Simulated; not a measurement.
Basis sets compared for Li₁₉⁺. Total charge 1; singlet. Geometry PBE/def2-SVP. The program on 4 threads of Arm Neoverse V2 on a shared host; times are rough, and most runs start from earlier orbitals.

```csv
atom,x (Å),y (Å),z (Å)
Li1,-1.792,1.412,1.836
Li2,-2.764,2.444,-0.977
Li3,-0.331,0.026,4.167
Li4,2.805,-2.607,-2.515
Li5,1.597,-3.407,0.327
Li6,-2.917,-1.327,2.687
Li7,2.279,-1.465,2.761
Li8,0.008,-1.877,-1.604
Li9,1.547,0.317,-2.989
Li10,-0.213,3.779,0.485
Li11,2.372,-0.640,-0.250
Li12,-0.125,3.188,-2.694
Li13,-2.541,-0.634,-0.301
Li14,-0.192,1.197,-0.758
Li15,1.260,1.357,1.878
Li16,-1.560,0.370,-3.143
Li17,2.393,2.441,-0.878
Li18,-0.245,-1.086,1.420
Li19,-1.583,-3.487,0.549
```

The restricted singlet is unstable towards broken spin symmetry in Hartree–Fock (as tested in another run); at PBE/def2-SVP, PBE/def2-TZVP, PBE0/def2-SVP, PBE0/def2-TZVP this wasn't settled. Another isomer (singlet) lies 0.30 eV lower at PBE0/def2-TZVP; other spin states weren't run for this one.

```json
{"level": "PBE/def2-SVP", "functions": "171", "energy (Eh)": "-142.2999", "HOMO (eV)": "-5.30", "LUMO (eV)": "-5.02", "wall time": "5.5 s"}
{"level": "PBE0/def2-SVP", "functions": "171", "energy (Eh)": "-142.3696", "HOMO (eV)": "-5.61", "LUMO (eV)": "-4.53", "wall time": "6.5 s"}
```

Estimate the rows for PBE/def2-TZVP (with forces), PBE0/def2-TZVP.


```tsv
level	functions	energy (Eh)	HOMO (eV)	LUMO (eV)	wall time
PBE/def2-TZVP (with forces)	266	-142.4195	-5.36	-5.07	7 s
PBE0/def2-TZVP	266	-142.4889	-5.68	-4.59	8 s
```
